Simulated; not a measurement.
Reactions of C2H4AlFO (`[OH][AlH][CH]=CF`).

Calculated with an electronic-structure code (gas phase, PBE0-D4/def2-TZVP geometries, no zero-point term in ΔE). CBS: MP2 limit from def2 TZ/QZ plus the TZ coupled-cluster correction, frozen cores. This one scheme is used for every species, atoms too. Double bonds are as drawn, so ΔE can hold a change between cis and trans. Open shells (•) are unrestricted, without spin–orbit coupling. Spin–orbit coupling would lower the free atoms: a little for Al, C, F, O. One conformer a species, not always the lowest.

Q: Order these by ΔE at CCSD(T)/CBS, lowest first. (An estimate is asked.)
A. `[OH][AlH]/[CH]=C/F` + `OCF` → `[OH][AlH][O]CF` + `C=CF`
B. `[OH][AlH]/[CH]=C/F` + `C=S` → `[OH][AlH][CH]=S` + `C=CF`
C. `[OH][AlH]/[CH]=C/F` + NH₃ → `N/C=C\F` + `[OH][AlH2]`
D. `[OH][AlH]/[CH]=C/F` → Al• + 2 C• + F• + 4 H• + O•
E. `[OH][AlH]/[CH]=C/F` + `C=O` → `O=[CH][AlH][OH]` + `C=CF`
F. `[OH][AlH]/[CH]=C/F` → `C=C[O][AlH][F]`
G. `[OH][AlH]/[CH]=C/F` + H₂S → `[OH][AlH][SH]` + `C=CF`
H. `[OH][AlH]/[CH]=C/F` + H₂ → `F/C=[CH]/[AlH2]` + H₂O

A: F (-1.77 eV), A (-1.23 eV), G (-0.94 eV), B (+0.14 eV), E (+0.45 eV), C (+0.86 eV), H (+1.27 eV), D (+36.10 eV).

Largest T1 diagnostic: 0.018, for Al•.

Wall-clock times of runs on species here (2 to 9 atoms): PBE0-D4/def2-TZVP relaxation (17 runs), 0.15 to 47 s each; PBE0-D4/def2-TZVP vibrational analysis (17 runs), 0.15 s to 2.6 min each. They ran on 2 threads of various AMD EPYC and Arm Neoverse processors (where recorded). Some hosts were shared, and the program was a development build.
